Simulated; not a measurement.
Calculated with an electronic-structure code (gas phase, PBE0-D4/def2-TZVP geometries, no zero-point term in ΔE). CCSD(T)/CBS adds triple-zeta CCSD(T) − MP2 to the extrapolated MP2 energy (def2 sets, frozen cores). This one scheme is used for every species. DFT in def2-TZVPP. B3LYP here is the variant with VWN-RPA as its local correlation; programs differ in this. One conformer a species, not always the lowest.

Consider the ligand exchange at the Si–C bond: `F[SiH2]C(F)[SiH3]` + `COCS` → `COCS[SiH3]` + `FC[SiH2]F`.

`F[SiH2]C(F)[SiH3]`:

Z-matrix (Å, degrees):
```
Si
C 1 1.885
F 1 1.601 2 107.6
H 1 1.481 2 110.5 3 -118.3
H 1 1.482 2 110.5 3 118.5
Si 2 1.896 1 116.0 3 62.5
F 2 1.411 1 105.9 3 -176.2
H 2 1.098 1 109.2 3 -60.6
H 6 1.485 2 109.5 1 56.2
H 6 1.486 2 107.8 1 -63.3
H 6 1.484 2 109.7 1 176.7
```

`COCS`:

Cartesian coordinates in Å:
```
C -0.274 -0.050 1.371
O -0.885 0.054 0.108
C -0.031 0.475 -0.898
S 1.260 -0.716 -1.388
H 0.133 0.918 1.692
H 0.534 -0.789 1.361
H -1.044 -0.365 2.074
H -0.647 0.704 -1.766
H 0.528 1.375 -0.608
H 0.425 -1.605 -1.948
```

`COCS[SiH3]`:

```xyz
13

C     0.462   -1.236    1.414
O     0.712   -0.990    0.050
C    -0.427   -0.937   -0.734
S    -1.514    0.516   -0.431
Si   -0.059    2.042   -0.754
H    -0.071   -2.186    1.548
H    -0.132   -0.432    1.860
H     1.430   -1.294    1.909
H    -0.097   -0.910   -1.772
H    -1.077   -1.806   -0.576
H     0.896    2.170    0.376
H     0.699    1.755   -2.000
H    -0.822    3.307   -0.888
```

`FC[SiH2]F`:

Z-matrix (Å, degrees):
```
C
Si 1 1.881
F 1 1.389 2 111.3
H 1 1.097 2 109.9 3 -120.2
H 1 1.096 2 111.2 3 121.0
F 2 1.598 1 109.8 3 -69.4
H 2 1.485 1 108.3 3 172.6
H 2 1.481 1 110.8 3 50.0
```

```tsv
level	ΔE (kJ/mol)
PBE	-66.8
r2SCAN	-69.8
B3LYP	-66.0
SCS-MP2/def2-TZVPP	-71.3
CCSD(T)/def2-TZVPP	-68.1
HF/def2-QZVPP	-71.5
MP2/def2-QZVPP	-74.8
MP2/CBS(def2)	-75.5
```

(1) What does CCSD(T)/CBS give? (Best estimate.)

Largest T1 diagnostic among the species: 0.012.

Answers

(1) Computed: -69.6 kJ/mol. The listed levels differ from it by 2.8, -0.2, 3.6, -1.7, 1.5, -1.9, -5.2, -5.9 kJ/mol.

CCSD(T)/CBS has its own doubt, a few kJ/mol and more with outer-core shells, so smaller differences from it don't rank the levels.

Wall-clock times of runs on species here (8 to 13 atoms): PBE0-D4/def2-TZVPP single point (4 runs), 3.2 to 3.4 s each on 2 to 4 threads; MP2/def2-QZVPP single point (3 runs), 18 to 34 s each on 2 to 4 threads; PBE0-D4/def2-TZVP relaxation (4 runs), 22 to 37 s each on 2 to 4 threads; CCSD(T)/def2-QZVPP single point, 29 s on one NVIDIA H100 GPU, with 2 threads; PBE0-D4/def2-TZVP vibrational analysis, 1.7 min on 2 threads; CCSD(T)/def2-TZVPP single point (4 runs), 7 s to 3.3 min each on 2 to 4 threads, plus one NVIDIA H100 GPU for one of the runs. They ran on various AMD EPYC and Arm Neoverse processors. The hosts and some GPUs were shared, and the program was a development build.
